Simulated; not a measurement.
`[SiH3][Te]CCl` + `[OH][GeH]([OH])[OH]` → `[OH][GeH]([OH])[O][SiH3]` + `ClC[TeH]`  (ligand exchange at the Si–Te bond)

Calculated with an electronic-structure code (gas phase, PBE0-D4/def2-TZVP geometries, no zero-point term in ΔE). CBS: MP2 limit from def2 TZ/QZ plus the TZ coupled-cluster correction, frozen cores. Functionals use def2-TZVPP. def2 core potentials past Kr. For Ge, Te outer-core shells are correlated without core-valence functions, which leaves a few kJ/mol of doubt a bond. Scalar relativity is left out up to krypton. Each species was taken in one conformer, which may not be the lowest.

`[SiH3][Te]CCl`:

Cartesian coordinates in Å:
```
Si -0.632 -0.809 -1.410
Te -0.459 -1.072 1.060
C 0.610 0.790 1.311
Cl 0.965 1.067 3.018
H -1.359 -2.007 -1.896
H -1.383 0.422 -1.768
H 0.714 -0.742 -2.038
H -0.006 1.610 0.953
H 1.550 0.741 0.770
```

`[OH][GeH]([OH])[OH]`:

Z-matrix (Å, degrees):
```
Ge
O 1 1.772
O 1 1.761 2 102.9
O 1 1.765 2 110.8 3 -118.2
H 1 1.526 2 114.0 3 122.3
H 2 0.960 1 113.5 3 162.6
H 3 0.961 1 110.8 2 -2.2
H 4 0.961 1 112.5 2 74.5
```

`[OH][GeH]([OH])[O][SiH3]`:

```xyz
11

O     1.290   -1.563   -0.278
Ge   -0.338   -1.219    0.293
O    -0.349   -1.378    2.049
O    -0.764    0.461   -0.034
Si   -0.086    1.668   -0.917
H     1.959   -1.352    0.379
H    -1.306   -2.156   -0.419
H    -0.739   -0.608    2.470
H     1.282    1.984   -0.424
H    -0.001    1.297   -2.354
H    -0.948    2.866   -0.765
```

`ClC[TeH]`:

Cartesian coordinates in Å:
```
Cl -1.519 -1.488 0.097
C -0.506 -0.044 0.174
Te 1.422 -0.496 -0.676
H -0.986 0.743 -0.399
H -0.392 0.240 1.216
H 1.981 1.046 -0.412
```

CCSD(T)/CBS gives -9.7 kcal/mol.

Problem. Another level gave -11.1 kcal/mol. Which?
A. PBE-D4/def2-TZVPP
B. r2SCAN/def2-TZVPP
C. B2PLYP/def2-TZVPP
D. PBE0/def2-TZVPP

Solution. C. B2PLYP -11.1, PBE-D4 -5.7, r2SCAN -9.1, PBE0 -7.1 kcal/mol.

Largest T1 diagnostic among the species: 0.012.

In def2-TZVPP, CCSD(T) changes the Hartree–Fock value by +4.6 kcal/mol (the triples alone add +0.9 kcal/mol) and MP2 changes it by +5.9 kcal/mol. From PBE to PBE0 (25 % exact exchange), in def2-TZVPP and without D4, ΔE moves by −1.3 kcal/mol.

CCSD(T)/CBS has its own doubt, a few kJ/mol and more with outer-core shells, so smaller differences from it don't rank the levels.

Wall times of runs on species here (6 to 11 atoms): PBE-D4/def2-TZVPP single point (4 runs), 2.3 to 3.7 s each on 2 to 4 threads; PBE0-D4/def2-TZVPP single point (4 runs), 2.5 to 6 s each on 2 to 4 threads; PBE0-D4/def2-TZVP relaxation (4 runs), 20 to 37 s each on 2 to 4 threads, plus one NVIDIA H100 GPU for one of the runs; CCSD(T)/def2-TZVPP single point (4 runs), 12 s to 2.9 min each on 2 to 4 threads, plus one NVIDIA H100 GPU for one of the runs; PBE0-D4/def2-TZVP vibrational analysis (3 runs), 71 s to 2.4 min each on 2 to 4 threads. They ran on AMD EPYC 7R13 or Arm Neoverse V1 (where recorded). Some hosts and some GPUs were shared with other jobs. The program was a development build.
